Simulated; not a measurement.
Correlation energies from several functionals, in hartree. Species: No [Rn] 5f14 7s2; No2+ [Rn] 5f14. Calculated with a radial shooting solver on a logarithmic mesh with Libxc functionals: non-relativistic Kohn-Sham, exchange-only B88, spin-polarised, spherical densities, point nucleus. Every spin shell is full or empty, so the densities are truly spherical. Functionals are evaluated on that one density, not self-consistently.

| functional | No | No2+ |
|---|---|---|
| PW92 | -10.971 | -10.911 |
| VWN5 | -11.013 | -10.953 |
| PZ | -10.984 | -10.924 |
| Wigner | -5.5264 | -5.4569 |
| Chachiyo | -10.860 | -10.801 |
| PBEsol | -7.3593 | -7.3201 |
| LYP | -5.6492 | -5.6076 |
| P86 | -7.4025 | -7.3572 |
| PW91 | -7.0693 | -7.0371 |
| OP (B88) | -5.5635 | -5.5374 |
| revTPSS | -6.6583 | -6.6220 |
| SCAN | -6.6869 | -6.6426 |
| r2SCAN | -6.6933 | -6.6467 |
| B95 | -8.2679 | -8.2373 |
| Tao-Mo | -6.4929 | -6.4645 |

Timing: of two timed runs behind this, the shorter took 0.31 s of wall time and the longer 0.32 s, on one thread (processor not recorded).
